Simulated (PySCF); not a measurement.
Here is a job for PySCF.
```python
from pyscf import gto, scf, dft, solvent

mol = gto.Mole()
mol.atom = '''
    C    -1.13793229    0.13191683    0.00671809
    Si    0.58655276   -0.06799717   -0.00346287
    H    -1.80853510   -0.70220296    0.19841082
    H    -1.60211491    1.09758865   -0.17827513
    H     2.02650507   -0.23492621   -0.01196402
'''
mol.basis = '6-31+g*'
mol.charge = 1
mol.verbose = 3
mol.build()

mf = dft.RKS(mol)
mf.xc = 'm062x'
mf = mf.PCM()
mf.with_solvent.method = 'IEF-PCM'
mf.with_solvent.eps = 8.93
mf.kernel()
```

Q: What is the computed nuclear repulsion energy (M062X/6-31+G*, IEF-PCM(dichloromethane) (PySCF))?

A: 44.0721 Eh

Q: What is the computed number of basis functions (M062X/6-31+G*, IEF-PCM(dichloromethane))?

A: 46

Q: What is the computed HOMO energy (M062X/6-31+G*, IEF-PCM(dichloromethane))?

A: -9.78 eV

Q: What is the computed total energy (M062X/6-31+G*, IEF-PCM(dichloromethane))?

A: -328.9990 Eh

Q: Predict the Mulliken (on the basis functions themselves) charges in atom order from M062X/6-31+G*, IEF-PCM(dichloromethane).

A: C1 -0.70, Si2 0.86, H3 0.33, H4 0.33, H5 0.18

Q: What is the computed HOMO-LUMO gap (M062X/6-31+G*, IEF-PCM(dichloromethane))?

A: 5.80 eV
